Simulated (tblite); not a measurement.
Compound: C5H8GeN (doublet state).
Numbering: `[N:1]=[CH:2][C@@H:3]1[CH:4]=[CH:5][CH2:6][GeH2:7]1` (hydrogens: H8 on C2; H9 on C3; H10 on C4; H11 on C5; H12, H13 on C6; H14, H15 on Ge7)
Bond orders are those of one Lewis drawing.

Computed with GFN2-xTB (tblite), gas phase: L-BFGS steps from a force-field or distance-geometry start until the largest atomic force falls under 0.01 eV/Å.

Step 10: E = -530.1246 eV
```
atom  x, y, z in Å  |  force x, y, z in eV/Å
N1      1.4759   -0.6214   -1.6588   -0.078   0.013  -0.163
C2      1.8119   -0.2001   -0.5678    0.148   0.039   0.036
C3      0.9555   -0.0591    0.6831   -0.079  -0.041  -0.054
C4     -0.0337   -1.1724    0.7639    0.204  -0.105   0.003
C5     -1.1738   -1.0553    0.0943   -0.198  -0.018  -0.203
C6     -1.4520    0.2068   -0.6634    0.038  -0.027   0.021
Ge7    -0.2574    1.4806    0.2610   -0.027   0.148  -0.010
H8      2.8349    0.1717   -0.4089    0.008   0.006   0.090
H9      1.6084    0.0041    1.5513   -0.035   0.001   0.052
H10     0.2582   -2.0788    1.2780   -0.095   0.064   0.011
H11    -1.9044   -1.8524    0.0405    0.071   0.050   0.091
H12    -2.5128    0.4461   -0.7007   -0.034   0.001   0.084
H13    -1.1104    0.1086   -1.6968    0.046  -0.110  -0.011
H14     0.3678    2.6099   -0.5352   -0.051  -0.082   0.088
H15    -0.8726    2.0195    1.5376    0.082   0.061  -0.037
```

Step 11: E = -530.1290 eV
```
atom  x, y, z in Å  |  force x, y, z in eV/Å
N1      1.4761   -0.6173   -1.6637   -0.028   0.064  -0.079
C2      1.8139   -0.1977   -0.5717    0.086  -0.020   0.015
C3      0.9576   -0.0630    0.6806   -0.091   0.009  -0.025
C4     -0.0312   -1.1748    0.7588    0.074  -0.051  -0.012
C5     -1.1762   -1.0553    0.0944   -0.059  -0.019  -0.157
C6     -1.4557    0.2038   -0.6656    0.053   0.016   0.027
Ge7    -0.2565    1.4801    0.2589   -0.051   0.126   0.001
H8      2.8336    0.1716   -0.3987    0.053   0.014   0.035
H9      1.6093    0.0004    1.5524   -0.067  -0.006  -0.012
H10     0.2551   -2.0762    1.2811   -0.073   0.007   0.013
H11    -1.9042   -1.8523    0.0415    0.024   0.007   0.098
H12    -2.5187    0.4437   -0.6978    0.045  -0.010   0.050
H13    -1.1082    0.1013   -1.6982   -0.004  -0.082   0.027
H14     0.3669    2.6154   -0.5305   -0.042  -0.090   0.068
H15    -0.8660    2.0283    1.5367    0.080   0.035  -0.049
```

Step 12: E = -530.1319 eV
```
atom  x, y, z in Å  |  force x, y, z in eV/Å
N1      1.4756   -0.6135   -1.6676    0.023   0.105   0.004
C2      1.8166   -0.1968   -0.5745    0.014  -0.046  -0.012
C3      0.9573   -0.0651    0.6785   -0.063   0.042  -0.015
C4     -0.0293   -1.1771    0.7544   -0.045   0.003  -0.038
C5     -1.1775   -1.0557    0.0921    0.068  -0.022  -0.068
C6     -1.4571    0.2025   -0.6666    0.044   0.038   0.018
Ge7    -0.2570    1.4820    0.2577   -0.052   0.042   0.007
H8      2.8339    0.1718   -0.3918    0.072   0.009   0.000
H9      1.6082   -0.0017    1.5529   -0.089  -0.011  -0.057
H10     0.2517   -2.0747    1.2834   -0.051  -0.034   0.015
H11    -1.9037   -1.8522    0.0442   -0.020  -0.028   0.084
H12    -2.5213    0.4422   -0.6949    0.086  -0.015   0.023
H13    -1.1067    0.0953   -1.6986   -0.032  -0.050   0.042
H14     0.3656    2.6167   -0.5264   -0.021  -0.062   0.034
H15    -0.8607    2.0342    1.5355    0.066   0.029  -0.037
```

Step 13: E = -530.1342 eV
```
atom  x, y, z in Å  |  force x, y, z in eV/Å
N1      1.4758   -0.6083   -1.6710    0.058   0.123   0.056
C2      1.8193   -0.1967   -0.5764   -0.033  -0.033  -0.021
C3      0.9556   -0.0658    0.6764   -0.023   0.049  -0.019
C4     -0.0285   -1.1790    0.7508   -0.106   0.035  -0.046
C5     -1.1776   -1.0567    0.0887    0.128  -0.027   0.017
C6     -1.4571    0.2021   -0.6668    0.027   0.029   0.004
Ge7    -0.2583    1.4844    0.2568   -0.035  -0.049   0.010
H8      2.8355    0.1720   -0.3865    0.064  -0.008  -0.022
H9      1.6058   -0.0038    1.5521   -0.095  -0.008  -0.070
H10     0.2480   -2.0740    1.2853   -0.033  -0.050   0.008
H11    -1.9037   -1.8526    0.0479   -0.046  -0.040   0.061
H12    -2.5217    0.4406   -0.6923    0.088  -0.011   0.006
H13    -1.1064    0.0897   -1.6981   -0.040  -0.015   0.033
H14     0.3641    2.6167   -0.5225    0.003  -0.024  -0.006
H15    -0.8551    2.0395    1.5336    0.043   0.030  -0.011
```

**Question.** Estimate the geometry and energy of step 14. (The exact step hangs on the optimiser's Hessian estimate; all steps are aligned on step 13, rigid shifts and turns removed.)

**Answer.** E = -530.1361 eV, largest force 0.148 eV/Å
```
atom  x, y, z in Å  |  force x, y, z in eV/Å
N1      1.4772   -0.6015   -1.6740    0.069   0.115   0.062
C2      1.8215   -0.1969   -0.5772   -0.044   0.007  -0.008
C3      0.9530   -0.0657    0.6741    0.010   0.031  -0.026
C4     -0.0288   -1.1803    0.7482   -0.097   0.037  -0.029
C5     -1.1771   -1.0583    0.0856    0.105  -0.029   0.070
C6     -1.4564    0.2020   -0.6666    0.009  -0.007  -0.007
Ge7    -0.2601    1.4861    0.2559   -0.007  -0.103   0.009
H8      2.8378    0.1720   -0.3823    0.038  -0.029  -0.033
H9      1.6024   -0.0063    1.5499   -0.082   0.003  -0.051
H10     0.2443   -2.0742    1.2870   -0.020  -0.042  -0.005
H11    -1.9044   -1.8535    0.0521   -0.049  -0.031   0.036
H12    -2.5205    0.4387   -0.6905    0.060   0.000  -0.002
H13    -1.1074    0.0844   -1.6970   -0.031   0.015   0.006
H14     0.3628    2.6166   -0.5189    0.020   0.002  -0.039
H15    -0.8489    2.0449    1.5315    0.018   0.030   0.017
```

The energy changes by -0.0019 eV. The first-order estimate −F·Δx gives -0.0027 eV and the mean of the old and new forces, exact on a quadratic surface, -0.0019 eV. The step makes an angle of 62° with the force vector and moves no atom by more than 0.008 Å.

The cost below is that of the whole relaxation. Time: 2.0 s. Hardware: one thread of an Intel Xeon at 2.50 GHz, on a shared host.
